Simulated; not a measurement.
Reactions of `N[SiH](F)P`.

Calculated with an electronic-structure code (gas phase, PBE0-D4/def2-TZVP geometries, no zero-point term in ΔE). CBS: MP2 limit from def2 TZ/QZ plus the TZ coupled-cluster correction, frozen cores. This one scheme is used for every species. DFT in def2-TZVPP. For Ge, Se outer-core shells are correlated without core-valence functions, which leaves a few kJ/mol of doubt a bond. Scalar relativity is left out up to krypton. One conformer a species, not always the lowest. Close contacts that the SMILES don't draw, and that count in the energies: H···Al 1.99 Å in `O[CH2][Al]1[BH][CH2]1`; H···Al 1.98 Å in `[PH2][Al]1[BH][CH2]1`.

| reaction | B2PLYP (kJ/mol) |
| --- | --- |
| `N[SiH](F)P` + `O[CH2][Al]1[BH][CH2]1` → `[PH2][Al]1[BH][CH2]1` + `N[SiH](F)CO` | -48 |
| `N[SiH](F)P` + `OB(F)F` → `FB(F)OP` + `N[SiH2]F` | 43 |
| `N[SiH](F)P` + `O=CCO` → `N[SiH2]P` + `O=CC(O)F` | 216 |
| `N[SiH](F)P` + `[OH][AlH2]` → `[AlH2][O]P` + `N[SiH2]F` | 25 |
| `N[SiH](F)P` + `C[SiH2]O` → `C[SiH2]OP` + `N[SiH2]F` | 27 |
| `N[SiH](F)P` + CH₃NH₂ → `CNP` + `N[SiH2]F` | 40 |
| `N[SiH](F)P` + H₂Se → `N[SiH](F)[SeH]` + PH₃ | -42 |
| `N[SiH](F)P` + `N[SiH2]S[SiH](N)Cl` → `N[Si@H](F)S[Si@@H](N)Cl` + `N[SiH2]P` | 14 |
| `N[SiH](F)P` + `[NH2][GeH2][NH2]` → `[NH2][GeH2][NH][SiH](N)F` + PH₃ | -71 |
| `N[SiH](F)P` + `COC[SiH2]O` → `N[SiH](O)F` + `COC[SiH2]P` | -31 |

Problem. Give the CCSD(T)/CBS values in the same order. (Best estimate.)

Solution. The calculation gave: -50, 51, 219, 33, 33, 45, -43, 14, -72, -31 kJ/mol.

Largest T1 diagnostic: 0.015, for `[PH2][Al]1[BH][CH2]1`.

Wall times of runs on species here (3 to 14 atoms): PBE0-D4/def2-TZVPP single point (26 runs), 0.56 to 12 s each on 2 to 4 threads, plus one NVIDIA H100 GPU for 3 of the runs; PBE0-D4/def2-TZVP vibrational analysis (20 runs), 4.5 s to 3.6 min each on 2 to 4 threads. They ran on various AMD EPYC, Arm Neoverse and Intel Xeon processors (where recorded). Some hosts and some GPUs were shared with other jobs. The program was a development build.
